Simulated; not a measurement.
Ionisation ladder of cobalt, from Co I to Co III. Each ion is in the ground configuration listed by NIST, and IE = E(next ion) - E(this ion). Method: scalar-relativistic Kohn-Sham, PBE, spin-polarised, spherical densities, finite nucleus; open shells are filled with parallel spins first; Fermi nuclear charge, rms radius 3.7875 fm; computed with a radial shooting solver on a logarithmic mesh with Libxc functionals.

| species | configuration | IE, Delta-SCF (eV) | <r> HOMO (bohr) | IE, NIST (eV) | kind | error (eV) |
|---|---|---|---|---|---|---|
| Co I | [Ar] 3d7 4s2 | 7.733 | 2.97 | 7.881 | exp. | -0.148 |
| Co II | [Ar] 3d8 | 17.976 | 1.17 | 17.084 | exp. | +0.892 |
| Co III | [Ar] 3d7 | 33.622 | 1.04 | 33.5 | semi-emp. | +0.122 |

Reference values: NIST Atomic Spectra Database (exp. = measured, semi-emp. = semi-empirical, theory = theoretical value adopted there). The ionisation energy per charge of the ion left behind rises most, in proportion, at Co III ([Ar] 3d7), from 8.988 to 11.207 eV. Against the entries that are not theoretical the mean signed error is +1.2 % and the largest +5.2 %. Open shells are spherical and high-spin; term and fine-structure splittings are not resolved.

Run times: 4 timed runs behind this took 0.14 to 2.7 s of wall time each, on one thread (processor not recorded).
